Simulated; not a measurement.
The numbers below are computed, except where a source is named.
Species: the protactinium ion Pa4+. Configuration: [Hg] 5f1 6p5.75 7p0.25 (fractional occupations, a model configuration). Level of theory: scalar-relativistic Kohn-Sham, Wu-Cohen GGA, spin-unpolarised, spherical densities, point nucleus (a radial shooting solver on a logarithmic mesh with Libxc functionals).

Normalised radial functions P(r) = r R(r), r in bohr:

| r | 5s | 6s | 6p |
|---|---|---|---|
| 0.001036 | 0.1461 | 0.0671 | 0.0023 |
| 0.001216 | 0.1613 | 0.0741 | 0.0030 |
| 0.001415 | 0.1765 | 0.0811 | 0.0038 |
| 0.001661 | 0.1932 | 0.0887 | 0.0049 |
| 0.001949 | 0.2103 | 0.0966 | 0.0063 |
| 0.002287 | 0.2275 | 0.1045 | 0.0081 |
| 0.002663 | 0.2433 | 0.1117 | 0.0103 |
| 0.003125 | 0.2586 | 0.1188 | 0.0132 |
| 0.003667 | 0.2717 | 0.1248 | 0.0169 |
| 0.004269 | 0.2808 | 0.1289 | 0.0213 |
| 0.00501 | 0.2855 | 0.1311 | 0.0271 |
| 0.005879 | 0.2833 | 0.1300 | 0.0343 |
| 0.006899 | 0.2721 | 0.1249 | 0.0432 |
| 0.008032 | 0.2511 | 0.1152 | 0.0534 |
| 0.009426 | 0.2160 | 0.0991 | 0.0662 |
| 0.01106 | 0.1657 | 0.0759 | 0.0810 |
| 0.01298 | 0.0991 | 0.0453 | 0.0977 |
| 0.01511 | 0.0211 | 0.0095 | 0.1149 |
| 0.01773 | -0.0741 | -0.0343 | 0.1333 |
| 0.02081 | -0.1773 | -0.0817 | 0.1505 |
| 0.02442 | -0.2791 | -0.1284 | 0.1639 |
| 0.02843 | -0.3621 | -0.1664 | 0.1702 |
| 0.03336 | -0.4188 | -0.1922 | 0.1660 |
| 0.03915 | -0.4256 | -0.1950 | 0.1467 |
| 0.04558 | -0.3706 | -0.1692 | 0.1112 |
| 0.05349 | -0.2396 | -0.1085 | 0.0546 |
| 0.06277 | -0.0398 | -0.0162 | -0.0193 |
| 0.07366 | 0.2014 | 0.0948 | -0.1019 |
| 0.08575 | 0.4222 | 0.1956 | -0.1747 |
| 0.1006 | 0.5799 | 0.2662 | -0.2258 |
| 0.1181 | 0.5929 | 0.2686 | -0.2295 |
| 0.1386 | 0.4185 | 0.1837 | -0.1708 |
| 0.1613 | 0.0917 | 0.0294 | -0.0581 |
| 0.1893 | -0.3387 | -0.1690 | 0.0976 |
| 0.2222 | -0.7122 | -0.3332 | 0.2452 |
| 0.2586 | -0.8669 | -0.3863 | 0.3254 |
| 0.3035 | -0.7162 | -0.2877 | 0.3009 |
| 0.3562 | -0.2513 | -0.0438 | 0.1523 |
| 0.418 | 0.3938 | 0.2619 | -0.0838 |
| 0.4866 | 0.9818 | 0.4934 | -0.3155 |
| 0.571 | 1.3864 | 0.5609 | -0.4735 |
| 0.6701 | 1.4741 | 0.3933 | -0.4678 |
| 0.7864 | 1.2758 | 0.0288 | -0.2769 |
| 0.9155 | 0.9400 | -0.3910 | 0.0337 |
| 1.074 | 0.5739 | -0.7706 | 0.4041 |
| 1.261 | 0.2926 | -0.9796 | 0.7143 |
| 1.479 | 0.1231 | -0.9840 | 0.8861 |
| 1.722 | 0.0445 | -0.8352 | 0.8965 |
| 2.021 | 0.0121 | -0.5978 | 0.7715 |
| 2.372 | 0.0025 | -0.3615 | 0.5674 |
| 2.761 | 0.0004 | -0.1896 | 0.3650 |
| 3.24 | 0.0000 | -0.0797 | 0.1954 |
| 3.803 | 0.0000 | -0.0270 | 0.0872 |
| 4.462 | 0.0000 | -0.0071 | 0.0315 |
| 5.195 | 0.0000 | -0.0015 | 0.0096 |
| 6.096 | 0.0000 | -0.0002 | 0.0021 |
| 7.154 | 0.0000 | 0.0000 | 0.0003 |
| 8.395 | 0.0000 | 0.0000 | 0.0000 |
| 9.774 | 0.0000 | 0.0000 | 0.0000 |
| 11.47 | 0.0000 | 0.0000 | 0.0000 |

5s: eigenvalue -334.34 eV, 4 radial nodes at r = 0.0157, 0.0645, 0.167, 0.380 bohr, <r> = 0.681 bohr, 90 % of the charge inside 0.961 bohr. 6s: eigenvalue -82.761 eV, 5 radial nodes at r = 0.0157, 0.0643, 0.165, 0.365, 0.795 bohr, <r> = 1.47 bohr, 90 % of the charge inside 2.08 bohr. 6p: eigenvalue -57.854 eV, 4 radial nodes at r = 0.0604, 0.172, 0.396, 0.902 bohr, <r> = 1.76 bohr, 90 % of the charge inside 2.49 bohr.

Cost: the run behind this took 0.18 s of wall time on one thread of Arm Neoverse V2. The host was shared with other jobs, which can slow a run.
